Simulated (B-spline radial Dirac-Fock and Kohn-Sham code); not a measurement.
**Radiative decay of the 2s hole in Md³⁺**

System: mendelevium as Md³⁺, [Rn] 5f12.

Model: independent-particle radiative and Coulomb Auger rates from relativistic LDA hole-state orbitals, with Dirac-Fock energies. Program: a radial finite-basis atomic code.

```tsv
line	multipole	energy (eV)	width (meV)	share (%)
L1-L3	E1	7041.7	373	9.33
L1-M2	E1	21388.0	1460	36.5
L1-M3	E1	22834.4	958	23.9
L1-M4	E2	23505.4	82.2	2.05
L1-M5	E2	23778.1	122	3.04
L1-N2	E1	26570.7	404	10.1
L1-N3	E1	26968.4	323	8.08
L1-N4	E2	27287.2	15.0	0.374
L1-N5	E2	27357.4	24.2	0.605
L1-N7	E3	–	0.460	0.0115
L1-O2	E1	28007.9	108	2.71
L1-O3	E1	28109.9	88.7	2.22
L1-O4	E2	28237.3	3.09	0.0772
L1-O5	E2	28252.6	5.05	0.126
L1-P2	E1	28362.1	19.4	0.484
L1-P3	E1	28379.7	14.4	0.359
```

The listed lines hold 100.0 % of the radiative rate. A dash stands for an energy that rests on an unreliable hole state. The radiative width is 4.00 eV in the length form and 4.04 eV in the velocity form; the two differ because the transition energies are not eigenvalue differences of the potential that gave the orbitals.

Values without a named source are computed, but for edge energies of neutral atoms, which are taken from tables.
